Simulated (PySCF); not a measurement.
[Ce(CN)3]+ at several levels of theory

Computed with PySCF 2.14.0 (density fitting, no spin-orbit coupling) at the geometry relaxed with PBE:

```xyz
7
[Ce(CN)3]+ (singlet)
Ce    0.0000    0.0000   -0.8835
C     2.0833    0.0000    0.0274
N     3.1462    0.0000    0.5544
C    -1.0417    1.8042    0.0274
N    -1.5731    2.7246    0.5544
C    -1.0417   -1.8042    0.0274
N    -1.5731   -2.7247    0.5544
```

```tsv
level	basis	state	HOMO (eV)	gap (eV)	charge on Ce1 (e)	population of f-type functions on Ce1 (polarisation alone where 4f lies in the core)	dipole about the centre of mass (D)	largest force component (eV/Å)
PBE	Ce lcecp-2-SVP with ECP46, C def2-SVP, N def2-SVP	singlet	–	–	1.67	0.07	6.39	0.00
TPSS	the same	singlet	–	–	1.78	0.07	6.63	0.48
BP86	the same	singlet	–	–	1.68	0.07	6.43	0.08
revPBE	the same	singlet	–	–	1.69	0.07	6.41	0.25
PBE	Ce lcecp-2-TZVP with ECP46, C def2-TZVP, N def2-TZVP	singlet	–	–	1.86	0.06	6.54	0.78
```

In the lcecp rows the 4f levels are missing from HOMO and gap, and the state counts the valence alone.

Charges are Mulliken's, which hang on the basis. The relaxation used the grid (50, 194), these runs (75, 302) or, all-electron (x2c bases, spin-free X2C Hamiltonian), (99, 590).

**Question.** What does BLYP with Ce lcecp-2-SVP with ECP46, C def2-SVP, N def2-SVP give here?

**Answer.** state singlet, charge on Ce1 (e) 1.60, population of f-type functions on Ce1 (polarisation alone where 4f lies in the core) 0.07, dipole about the centre of mass (D) 6.41, largest force component (eV/Å) 0.36. Time: 6.2 s on 2 threads of Arm Neoverse V2, with other jobs on the host, from an already converged density.
